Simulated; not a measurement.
Results at the PBE0-D4/def2-TZVP geometry: HOMO–LUMO gap (B3LYP/def2-TZVPP) 5.02 eV; size of the dipole moment (PBE/def2-TZVPP) 1.54 D; HOMO–LUMO gap (PBE0/def2-TZVPP) 5.47 eV.

Problem. Which molecule gave them?
A. `BC1[SiH2][Se]1`
B. `B1[SiH2]C[Se]1`
C. `C=C=C(F)Cl`
D. `B[CH](C)[GeH3]`

Solution. A. The others give `B1[SiH2]C[Se]1`: 5.19, 1.06, 5.54; `B[CH](C)[GeH3]`: 6.71, 1.30, 7.13; `C=C=C(F)Cl`: 5.83, 1.71, 6.26.

B3LYP here is the variant with VWN-RPA as its local correlation; programs differ in this.

Wall-clock time of a run on species here: PBE0-D4/def2-TZVP vibrational analysis, 2 min. It ran on 2 threads of Arm Neoverse V1. Shared host; development build.
